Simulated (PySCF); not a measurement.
# Deuteron quadrupole couplings in `C=C(C#CC)c1ccccc1`

Compound: C11H10.
Geometry (GFN2-xTB, Å), atoms numbered from 1 in this order:
```xyz
21
C11H10 angstrom
C      0.7422    2.3539    0.7572
C      0.5974    1.0807    0.3772
C      1.7362    0.2778    0.1055
C      2.6939   -0.4087   -0.1352
C      3.8445   -1.2357   -0.4197
C     -0.7123    0.4207    0.2332
C     -0.8417   -0.9418    0.4946
C     -2.0701   -1.5655    0.3836
C     -3.1854   -0.8422   -0.0048
C     -3.0636    0.5087   -0.2841
C     -1.8383    1.1370   -0.1647
H     -0.1024    2.9757    0.9983
H      1.7174    2.7997    0.8556
H      3.5970   -2.2864   -0.2663
H      4.6728   -0.9671    0.2362
H      4.1561   -1.0962   -1.4552
H      0.0294   -1.5058    0.7955
H     -2.1582   -2.6210    0.5974
H     -4.1452   -1.3294   -0.0948
H     -3.9281    1.0751   -0.5999
H     -1.7506    2.1875   -0.4000
```

Level: PBE0/pcSseg-1 (PySCF, non-relativistic); Q(2H) = 0.00286 b; rigid geometry, the same for H and D, with no vibrational averaging.

**Question.** Rank these positions by the coupling χzz of a deuteron there, largest first.
A. H13 (vinylic hydrogen)
B. H14 (methyl hydrogen)
C. H20 (aromatic hydrogen)

**Answer.** A (225 kHz), C (219 kHz), B (207 kHz).

**Question.** Give the electric field gradient Vzz (the principal value of largest size), its asymmetry and the 2H coupling at each hydrogen.

**Answer.** 
```
atom  bonded to  bond length (Å)  Vzz (au)     η  χzz (kHz)
 H12         C1            1.076    0.3373  0.06        227
 H13         C1            1.077    0.3351  0.05        225
 H14         C5            1.090    0.3078  0.02        207
 H15         C5            1.090    0.3078  0.02        207
 H16         C5            1.090    0.3075  0.02        207
 H17         C7            1.080    0.3218  0.07        216
 H18         C8            1.081    0.3265  0.06        219
 H19         C9            1.080    0.3276  0.06        220
 H20        C10            1.081    0.3262  0.06        219
 H21        C11            1.080    0.3258  0.07        219
```

**Question.** How does χzz go with the bond length over the 10 C–H bonds?

**Answer.** A straight-line fit has a slope of -13.2 kHz for each 0.01 Å, with a correlation coefficient of -0.99, over lengths from 1.076 to 1.090 Å. The longer bonds have the smaller couplings here.

One conformer (not necessarily the lowest) at the GFN2-xTB geometry, without solvent, vibrations or thermal averaging. GFN2-xTB bond lengths can be off by several hundredths of an ångström, more for odd bonds, and the gradients follow them. The basis is small and wasn't made for field gradients, so the couplings can be 20 % off.

Timing: the PBE0/pcSseg-1 NMR shielding run behind this (21 atoms in its input) took 36 s of wall time on one thread of Intel Xeon 6975P-C, with a peak memory of 1.1 GiB. The host was shared with other jobs, which can slow a run.
